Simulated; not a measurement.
Problem. All-electron calculation, scalar-relativistic Kohn-Sham, LDA (Slater exchange, Perdew-Wang correlation), spin-polarised, spherical densities, finite nucleus; open shells are filled with parallel spins first (spin-orbit coupling, left out, can overturn this in heavy ions); Fermi nuclear charge, rms radius of each element as measured or else 0.836 A^(1/3) + 0.57 fm. Program: a radial shooting solver on a logarithmic mesh with Libxc functionals. Response by self-consistent Sternheimer equations with the Hartree and adiabatic LDA kernel, the relativistic mass of each level held fixed and spin-orbit coupling left out. For heavy and open-shell atoms this level of theory can miss by tens of per cent. Estimate the static dipole polarisabilities of Bh ([Rn] 5f14 6d5 7s2) and Nd ([Xe] 4f4 6s2) and the C6 coefficients of the three pairs.

Solution. alpha = 51.93 and 188.8 bohr^3; C6 = 663.9 (Bh-Bh), 1290 (Bh-Nd), 3125 (Nd-Nd) hartree bohr^6.

Time and hardware: of two timed runs behind this, the shorter took 2.5 s of wall time and the longer 3.9 s, on one thread (processor not recorded).
